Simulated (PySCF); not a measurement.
Isomers of C6H15NSSi, mass 161.069 u with the commonest isotopes. The calculation used PBE0/pcSseg-1 in PySCF (dipole) on a GFN2-xTB geometry, gas phase. One conformer each, none proved a minimum here; rigid rotors.

Question: Order these by rotational constant C, largest first.
A. `[NH2:1][CH2:2][C@:3]1([SiH3:4])[CH2:5][CH2:6][CH2:7][S:8][CH2:9]1` with H–N1–C2–C3 167° and -75°, N1–C2–C3–Si4 -175°, C2–C3–C5–C6 -179°, C3–C5–C6–C7 61°, C5–C6–C7–S8 -62°, C6–C7–S8–C9 57°
B. `[CH3:1][CH2:2][NH:3][SiH2:4][C@H:5]([CH3:6])[C:7]([CH3:8])=[S:9]` with C1–C2–N3–Si4 -152°, C2–N3–Si4–C5 169°, N3–Si4–C5–C6 170°, Si4–C5–C7–C8 -96°
C. `[CH3:1][NH:2][SiH2:3][CH2:4]/[C:5]([CH3:6])=[CH:7]\[S:8][CH3:9]` with C1–N2–Si3–C4 60°, N2–Si3–C4–C5 -176°, Si3–C4–C5–C6 -80°, C5–C7–S8–C9 167°

Answer: A (842.5 MHz), B (551.5 MHz), C (467.4 MHz).

Question: Order these by rotational constant B, largest first.
A. `[CH3:1][CH2:2][NH:3][SiH2:4][C@H:5]([CH3:6])[C:7]([CH3:8])=[S:9]` with C1–C2–N3–Si4 -152°, C2–N3–Si4–C5 169°, N3–Si4–C5–C6 170°, Si4–C5–C7–C8 -96°
B. `[CH3:1][NH:2][SiH2:3][CH2:4]/[C:5]([CH3:6])=[CH:7]\[S:8][CH3:9]` with C1–N2–Si3–C4 60°, N2–Si3–C4–C5 -176°, Si3–C4–C5–C6 -80°, C5–C7–S8–C9 167°
C. `[NH2:1][CH2:2][C@:3]1([SiH3:4])[CH2:5][CH2:6][CH2:7][S:8][CH2:9]1` with H–N1–C2–C3 167° and -75°, N1–C2–C3–Si4 -175°, C2–C3–C5–C6 -179°, C3–C5–C6–C7 61°, C5–C6–C7–S8 -62°, C6–C7–S8–C9 57°

Answer: C (953.1 MHz), A (636.4 MHz), B (607.5 MHz).

Question: Order these by rotational constant A, smallest first.
A. `[NH2:1][CH2:2][C@:3]1([SiH3:4])[CH2:5][CH2:6][CH2:7][S:8][CH2:9]1` with H–N1–C2–C3 167° and -75°, N1–C2–C3–Si4 -175°, C2–C3–C5–C6 -179°, C3–C5–C6–C7 61°, C5–C6–C7–S8 -62°, C6–C7–S8–C9 57°
B. `[CH3:1][CH2:2][NH:3][SiH2:4][C@H:5]([CH3:6])[C:7]([CH3:8])=[S:9]` with C1–C2–N3–Si4 -152°, C2–N3–Si4–C5 169°, N3–Si4–C5–C6 170°, Si4–C5–C7–C8 -96°
C. `[CH3:1][NH:2][SiH2:3][CH2:4]/[C:5]([CH3:6])=[CH:7]\[S:8][CH3:9]` with C1–N2–Si3–C4 60°, N2–Si3–C4–C5 -176°, Si3–C4–C5–C6 -80°, C5–C7–S8–C9 167°

Answer: A (1459 MHz), C (1548 MHz), B (1704 MHz).

```json
{"SMILES": "NC[C@]1([SiH3])CCCSC1", "point group": "C1", "Ia (u·Å²)": "346.35", "Ib (u·Å²)": "530.24", "Ic (u·Å²)": "599.87", "κ": "-0.64", "μa (D)": "2.01", "μb (D)": "1.20", "μc (D)": "1.89"}
{"SMILES": "CN[SiH2]C/C(C)=C\\SC", "point group": "C1", "Ia (u·Å²)": "326.46", "Ib (u·Å²)": "831.93", "Ic (u·Å²)": "1081.18", "κ": "-0.74", "μa (D)": "0.41", "μb (D)": "0.01", "μc (D)": "0.10"}
{"SMILES": "CCN[SiH2][C@H](C)C(C)=S", "point group": "C1", "Ia (u·Å²)": "296.60", "Ib (u·Å²)": "794.07", "Ic (u·Å²)": "916.37", "κ": "-0.85", "μa (D)": "2.38", "μb (D)": "0.24", "μc (D)": "1.76"}
```

Timing: 3 timed runs behind this (PBE0/pcSseg-1 NMR shielding; inputs of 24 atoms) took 58 s to 3.2 min of wall time each, on one thread of various Arm Neoverse and Intel Xeon processors. The hosts were shared with other jobs, which can slow a run.
